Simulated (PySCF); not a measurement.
Work out the structure from these simulated measurements.

Formula: C3H3F3O2.

* XPS: C1s 293.4, C1s 295.7, C1s 298.9, O1s 538.9, O1s 540.6, F1s 694.4 (×3) eV [ΔSCF SCAN, pcX-2 on the ionised atom, pcseg-1 elsewhere, spin-free X2C]
* 13C NMR: chemical shifts (computed TMS as zero) by class: 164.0 (1 C), 119.4 (1 C), 53.4 (1 C) ppm [GIAO PBE0/pcSseg-1]
* UV, first state: lowest singlet excitation: 5.74 eV (216 nm, f = 0.001) [TDDFT CAM-B3LYP/def2-SVPD]
* 1H NMR: chemical shifts (computed TMS as zero) by class: 3.81 (3 H) ppm [GIAO PBE0/pcSseg-1]
* Valence photoelectron: vertical ionisation energy: 11.72 eV [ΔSCF CAM-B3LYP/def2-SVPD]
* NMR, other nuclei: isotropic shieldings of nuclei other than C and H, by class: -105 (1 O), 150 (1 O), 265 (3 F) ppm [GIAO PBE0/pcSseg-1]
* UV, strongest line: among the 10 lowest singlet transitions: S2 at 7.97 eV (156 nm, f = 0.120) [TDDFT CAM-B3LYP/def2-SVPD]
* Dipole: 3.02 D [CAM-B3LYP/def2-SVPD]
* Rotational structure: rotational constants A, B, C: 3.633, 1.536, 1.342 GHz [PBE0-D3(BJ)/def2-SVP]
* Couplings: largest of the computed one-bond spin–spin couplings (means over like bonds): 19F–13C -353.6 (×3), 13C–1H +154.4 (×3), 13C–13C +111.7, 17O–13C +35.2, 17O–13C +30.9, 17O–13C +20.7 Hz [B3LYP/pcJ-1, spin–dipole term left out for some pairs]

Gas-phase values; electronic properties from PySCF, density fitting. Levels stand in brackets. Geometry: PBE0-D3(BJ)/def2-SVP, one conformer, isolated molecule. NMR values are class means; diastereotopic atoms form classes of their own.

**Question.** What is the compound? Reason from the data.

**Answer.** Numbering: `[CH3:1][O:2][C:3](=[O:4])[C:5]([F:6])([F:7])[F:8]`. Its formula, C3H3F3O2, gives 1 degree of unsaturation: 0 rings and 1 π bond in the structure found. 3 carbons fall into 3 classes; from least to most shielded: ester carbonyl carbon [C3] (164.0 ppm), CF3 carbon [C5] (119.4 ppm), methoxy carbon [C1] (53.4 ppm). All hydrogens form one class (3.81 ppm): methyl hydrogen. The other shieldings belong to: -105 ppm, ester carbonyl oxygen [O4]; 150 ppm, ester single-bonded oxygen [O2]; 265 ppm, fluorine of a CF3 group [F6/F7/F8]. The couplings run between: -353.6 Hz, fluorine of a CF3 group [F6] and CF3 carbon [C5] (with 2 like pairs); +154.4 Hz, methoxy carbon [C1] and its hydrogen (with 2 like pairs); +111.7 Hz, ester carbonyl carbon [C3] and CF3 carbon [C5]; +35.2 Hz, ester single-bonded oxygen [O2] and ester carbonyl carbon [C3]; +30.9 Hz, ester carbonyl oxygen [O4] and ester carbonyl carbon [C3]; +20.7 Hz, ester single-bonded oxygen [O2] and methoxy carbon [C1]. The core levels belong to: C1s 293.4 eV, methoxy carbon [C1]; C1s 295.7 eV, ester carbonyl carbon [C3]; C1s 298.9 eV, CF3 carbon [C5]; O1s 538.9 eV, ester carbonyl oxygen [O4]; O1s 540.6 eV, ester single-bonded oxygen [O2]; F1s 694.4 eV, fluorine of a CF3 group [F6/F7/F8]. One atom of each topological class was ionised and stands for its class. The first electron is taken from the HOMO, whose largest Löwdin shares are 0.64 on the ester carbonyl oxygen, 0.10 on the ester carbonyl carbon, 0.10 on the ester single-bonded oxygen and 0.07 on the CF3 carbon. By its constants the optimised geometry is an asymmetric top. Structure: `O(C(C(F)(F)F)=O)C`. Computed isomers that give other values at the same levels: `O=C(O)CC(F)(F)F` (13C chemical shifts (computed TMS as zero) by class: 167.8 (1 C), 128.8 (1 C), 42.3 (1 C) ppm). The assignments are read from this structure; whether some other isomer fits the data as well wasn't checked.

Shape of the structure used: `[CH3:1][O:2][C:3](=[O:4])[C:5]([F:6])([F:7])[F:8]`: C1–O2–C3–O4 0°, O2–C3–C5–F6 -57°.

Time and hardware: 6 timed runs behind this (inputs of 11 atoms) took 14 s to 2.1 min of wall time each (median 41 s), on one thread (processor not recorded). Of these: PBE0/pcSseg-1 NMR shielding (2 runs), 14 s each; PBE0-D3(BJ)/def2-SVP geometry optimisation, 42 s; B3LYP/pcJ-1 indirect spin-spin coupling, 51 s; TDDFT CAM-B3LYP/def2-SVPD, 2.1 min. The times give a sense of scale, and aren't a controlled comparison.
